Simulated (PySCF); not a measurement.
Predicted microwave data (PBE0/pcSseg-1 in PySCF (dipole) on a GFN2-xTB geometry, gas phase) for one isomer of C7H12SSi:

```
Rotational constants : A = 2258, B = 844.0, C = 686.5 MHz
Dipole components    : |μa| = 0.37 D, |μb| = 0.37 D, |μc| = 0.06 D
Inertial defect      : -86.46 u·Å²
κ                    : -0.80
```

Question: Which structure is it? (One computed conformer of each.)
A. `[CH2:1]=[CH:2][C@@H:3]1[CH2:4][C@@:5]12[CH2:6][C@H:7]2[S:8][SiH3:9]` with C1–C2–C3–C4 -144°, C6–C7–S8–Si9 -75°
B. `[CH3:1][S:2][C:3]1=[CH:4][SiH2:5][C@H:6]2[CH2:7][C@@H:8]1[CH2:9]2` with C1–S2–C3–C4 2°
C. `[CH:1]#[C:2][Si@:3]1([CH3:4])[CH2:5][C@@H:6]([S:7][CH3:8])[CH2:9]1` with C5–C6–S7–C8 -173°, C2–Si3–C5–C6 -97°, Si3–C5–C6–S7 -136°, C5–C6–C9–Si3 14°, C2–Si3–C9–C6 98°
D. `[CH:1]#[C:2]/[C:3]([CH2:4][CH3:5])=[C:6](/[CH3:7])[S:8][SiH3:9]` with C2–C3–C4–C5 -88°, C3–C6–S8–Si9 -82°

Answer: B. It is CSC1=C[SiH2][C@H]2C[C@@H]1C2, an asymmetric top. The candidates at the same level (rigid rotor, commonest isotopes):

| SMILES | A (MHz) | B (MHz) | C (MHz) | μa (D) | μb (D) | μc (D) | Δ (u·Å²) | point group | rotor |
| --- | --- | --- | --- | --- | --- | --- | --- | --- | --- |
| CSC1=C[SiH2][C@H]2C[C@@H]1C2 | 2258 | 844.0 | 686.5 | 0.37 | 0.37 | 0.06 | -86.46 | near Cs | asymmetric top |
| C=C[C@@H]1C[C@@]12C[C@H]2S[SiH3] | 2074 | 679.9 | 552.6 | 0.38 | 1.81 | 0.23 | -72.46 | C1 | asymmetric top |
| C#C[Si@]1(C)C[C@@H](SC)C1 | 2247 | 593.5 | 535.8 | 1.21 | 0.76 | 0.97 | -133.17 | C1 | near-prolate asymmetric top |
| C#C/C(CC)=C(/C)S[SiH3] | 1678 | 808.7 | 642.7 | 0.75 | 0.40 | 1.56 | -139.72 | C1 | asymmetric top |

`C#C/C(CC)=C(/C)S[SiH3]` has A 26 % too low; `C#C[Si@]1(C)C[C@@H](SC)C1` has B 30 % too low; `C=C[C@@H]1C[C@@]12C[C@H]2S[SiH3]` has C 20 % too low. No structure here is proved a minimum.

Run times: 4 timed runs behind this (PBE0/pcSseg-1 NMR shielding; inputs of 21 atoms) took 84 s to 2.6 min of wall time each, on one thread of various Arm Neoverse and Intel Xeon processors. The hosts were shared, so the times are rough.
